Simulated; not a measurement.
One change: `FC(F)C(F)F` becomes `COC(F)C(F)F`.

PBE0-D4/def2-TZVP geometries, multiplicity 1. Each molecule was computed in one conformer, which needn't be the lowest.

```
                                          property  `FC(F)C(F)F`
size of the dipole moment (ωB97M-V/def2-TZVPP) / D          0.00
           HOMO–LUMO gap (ωB97M-V/def2-TZVPP) / eV         15.43
  size of the dipole moment (B3LYP/def2-TZVPP) / D          0.00
                LUMO energy (PBE0/def2-TZVPP) / eV          1.50
              HOMO–LUMO gap (PBE0/def2-TZVPP) / eV         11.38
               LUMO energy (B3LYP/def2-TZVPP) / eV          1.12
```

Q: Give the same properties after the change, and the shifts. (Best estimate.)

A: The calculation gave: 
| property | `COC(F)C(F)F` | shift |
| --- | --- | --- |
| size of the dipole moment (ωB97M-V/def2-TZVPP) / D | 3.40 | 3.40 |
| HOMO–LUMO gap (ωB97M-V/def2-TZVPP) / eV | 14.03 | -1.40 |
| size of the dipole moment (B3LYP/def2-TZVPP) / D | 3.42 | 3.42 |
| LUMO energy (PBE0/def2-TZVPP) / eV | 1.23 | -0.27 |
| HOMO–LUMO gap (PBE0/def2-TZVPP) / eV | 10.09 | -1.29 |
| LUMO energy (B3LYP/def2-TZVPP) / eV | 0.87 | -0.25 |

With PBE0 the HOMO rises by 1.02 eV and the LUMO falls by 0.27 eV, so the gap narrows by about 1.29 eV. PBE moves the HOMO by 0.88 eV and ωB97M-V by 1.01 eV.

Positive LUMOs are unbound, so they and the gaps depend on the basis.

B3LYP here is the variant with VWN-RPA as its local correlation; programs differ in this.

Wall-clock times of runs on species here (8 to 12 atoms): PBE0-D4/def2-TZVPP single point (2 runs), 2 to 2.2 s each on 4 to 8 threads; B97M-V/def2-TZVPP single point, 6.5 s on 8 threads; PBE0-D4/def2-TZVP relaxation (2 runs), 15 to 22 s each on 4 to 8 threads; PBE0-D4/def2-TZVP vibrational analysis, 2.2 min on 8 threads. They ran on Arm Neoverse V1 or Arm Neoverse V2. The hosts were shared with other jobs. The program was a development build.
